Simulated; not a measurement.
Minus the highest occupied eigenvalue as an estimate of the ionisation energy, Te20+ to Te39+. The LB94 potential has the -1/r tail that LDA and GGA lack but no energy functional. All-electron calculation, Dirac Kohn-Sham, LB94 model potential, spin-unpolarised, spherical densities, finite nucleus; open shells fill j = l - 1/2 first; Fermi nuclear charge, rms radius 4.7423 fm. Program: a radial shooting solver on a logarithmic mesh with Libxc functionals.

| species | configuration | HOMO | -e(HOMO) (eV) | <r> (bohr) | IE, NIST (eV) | kind |
|---|---|---|---|---|---|---|
| Te20+ | [Ar] 3d10 4s2 4p2 | 4p1/2 | 604.23 | 0.690 | 599 | theory |
| Te21+ | [Ar] 3d10 4s2 4p1 | 4p1/2 | 638.32 | 0.681 | 633 | theory |
| Te22+ | [Ar] 3d10 4s2 | 4s1/2 | 720.56 | 0.666 | 709 | theory |
| Te23+ | [Ar] 3d10 4s1 | 4s1/2 | 756.41 | 0.658 | 746.1 | semi-emp. |
| Te24+ | [Ar] 3d10 | 3d5/2 | 1294.8 | 0.289 | 1304 | theory |
| Te25+ | [Ar] 3d9 | 3d5/2 | 1371.2 | 0.285 | 1377 | theory |
| Te26+ | [Ar] 3d8 | 3d5/2 | 1449.2 | 0.282 | 1455 | theory |
| Te27+ | [Ar] 3d7 | 3d5/2 | 1528.8 | 0.278 | 1538 | theory |
| Te28+ | [Ar] 3d6 | 3d5/2 | 1609.9 | 0.274 | 1618 | theory |
| Te29+ | [Ar] 3d5 | 3d5/2 | 1692.6 | 0.271 | 1707 | theory |
| Te30+ | [Ar] 3d4 | 3d3/2 | 1790.6 | 0.265 | 1803 | theory |
| Te31+ | [Ar] 3d3 | 3d3/2 | 1877.2 | 0.261 | 1889 | theory |
| Te32+ | [Ar] 3d2 | 3d3/2 | 1965.2 | 0.258 | 1979 | theory |
| Te33+ | [Ar] 3d1 | 3d3/2 | 2054.7 | 0.255 | 2066 | theory |
| Te34+ | [Ar] | 3p3/2 | 2304.4 | 0.290 | 2309 | theory |
| Te35+ | [Ne] 3s2 3p5 | 3p3/2 | 2385.0 | 0.287 | 2386 | theory |
| Te36+ | [Ne] 3s2 3p4 | 3p3/2 | 2466.5 | 0.285 | 2472 | theory |
| Te37+ | [Ne] 3s2 3p3 | 3p3/2 | 2548.8 | 0.283 | 2552 | theory |
| Te38+ | [Ne] 3s2 3p2 | 3p1/2 | 2703.5 | 0.272 | 2700 | theory |
| Te39+ | [Ne] 3s2 3p1 | 3p1/2 | 2789.8 | 0.270 | 2788 | theory |

Reference values: NIST Atomic Spectra Database (exp. = measured, semi-emp. = semi-empirical, theory = theoretical value adopted there). Spin polarisation and multiplet splitting are left out.

Beside tabulated values, note that spin-unpolarised runs miss the spin-polarisation part of the exchange energy of open shells.

Timing: 20 timed runs behind this took 0.06 to 0.1 s of wall time each (median 0.08 s), on one thread (processor not recorded).
